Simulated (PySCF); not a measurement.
**Unknown compound**

Molecular formula: C₉H₉N₃. Simulated spectra:

$^{1}$H NMR (600 MHz, computed): δ 8.67 (d, 2H), 7.74 (m, 2H), 7.61 (s, 1H), 7.51 (t, 1H), 2.61 (s, 3H).

$^{13}$C{$^{1}$H} NMR (computed): δ 150.3 (C), 143.7 (C), 139.7 (CH), 134.5 (CH, 2C), 132.3 (CH), 123.4 (CH, 2C), 13.3 (CH3).

Theoretical values (PySCF 2.14.0 with density-fitted response routines): geometry from GFN2-xTB, GIAO PBE0/pcSseg-1 shieldings. No relativistic terms, averaged over atoms made equivalent by symmetry, fast rotation or ring inversion, one conformer, gas phase.

Shifts are taken against calculated references (same method and geometry level): TMS for $^{1}$H and $^{13}$C.

Which of these isomers gave the spectra?
A. Cc1cnn(-c2ccccc2)n1
B. C=Cn1nnc2cc(C)ccc21
C. Cc1ccccc1-n1ccnn1

Results:

A. 

1. Rings plus π bonds: 7 (2 rings in the answer).
2. 7 carbon signals for 9 carbons: some carbons are equivalent by symmetry or fast rotation.
3. Carbon types of the structure: 2 × C, 6 × CH, 1 × CH3, which accounts for all hydrogens.
4. δC 150.3: substituted aromatic carbon next to a ring nitrogen.
5. δC 143.7: aromatic carbon bearing nitrogen; the electronegative substituent deshields the carbon that carries it.
6. δC 139.7: aromatic CH next to a ring nitrogen.
7. δC 134.5, 132.3, 123.4: aromatic CH.
8. δH 8.67, 7.74, 7.51: hydrogen on an aromatic CH; it sits in the deshielding region of the aromatic ring current.

The others: Cc1ccccc1-n1ccnn1 would give 9 carbon signals, not 7; C=Cn1nnc2cc(C)ccc21 would give 9 carbon signals, not 7.

Shifts are as computed. Against solution values, carbons near 30 ppm lie about +3 ppm off and those near 130 ppm about +5 ppm. Of 1211 compounds with measured shifts, 218 miss one by over three times the rms of a fit or turn the order of signals round; such compounds aren't used in these exercises. No couplings were computed; multiplicities are counted from neighbouring protons, with m where these are inequivalent, close in shift, in a saturated or five-membered ring or joined by F or P, and br s for small geminal =CH2 splittings.

Run times: 3 timed runs behind this (PBE0/pcSseg-1 NMR shielding; inputs of 21 atoms) took 71 s to 5.7 min of wall time each, on one thread of Arm Neoverse V2 or Intel Xeon at 2.5 GHz (where recorded). Some hosts were shared with other jobs, which can slow a run.
